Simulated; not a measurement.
C4H4CuN3S⁺, that is Cu(IH)(NCS) with one electron fewer. The state is a doublet with charge 1. Geometry PBE-D4/def2-SVP; atoms count from 1.

Cartesian coordinates in Å:
```
Cu -0.438 -1.065 -1.105
C 0.084 0.204 0.211
N 0.114 0.057 1.568
C 0.549 1.194 2.211
C 0.812 2.115 1.219
N 0.521 1.485 0.029
H -0.160 -0.807 2.042
H 0.640 1.270 3.300
H 1.176 3.146 1.279
H 0.617 1.917 -0.893
N -0.938 -2.280 -2.363
C -1.268 -3.081 -3.193
S -1.711 -4.156 -4.305
```

**Question.** Estimate the Mulliken populations from the PBE0/def2-TZVP orbitals of the program.

**Answer.** 
```csv
atom,charge (e),spin (α − β),d electrons
Cu1,-0.18,0.12,9.72
C2,0.19,-0.01,–
N3,-0.19,0.01,–
C4,-0.06,0.01,–
C5,-0.06,0.01,–
N6,-0.19,0.01,–
H7,0.28,0.00,–
H8,0.21,0.00,–
H9,0.21,0.00,–
H10,0.28,0.00,–
N11,0.11,0.35,–
C12,0.23,-0.18,–
S13,0.17,0.70,–
```
Mulliken values depend strongly on the basis.

**Question.** Where does the spin sit?

**Answer.** Summed by element: Cu 0.12, C -0.17, N 0.36, H 0.00, S 0.70, of 1 unpaired in all. Largest on single atoms: S13 0.70, N11 0.35, C12 -0.18.

**Question.** And the Mayer bond orders between heavy atoms (over 0.3)?

**Answer.** Cu1–C2 0.86 (1.90 Å); Cu1–N11 0.96 (1.82 Å); C2–N3 1.32 (1.37 Å); C2–N6 1.32 (1.37 Å); N3–C4 1.18 (1.38 Å); C4–C5 1.66 (1.38 Å); C5–N6 1.18 (1.38 Å); N11–C12 2.10 (1.20 Å); C12–S13 1.69 (1.61 Å).
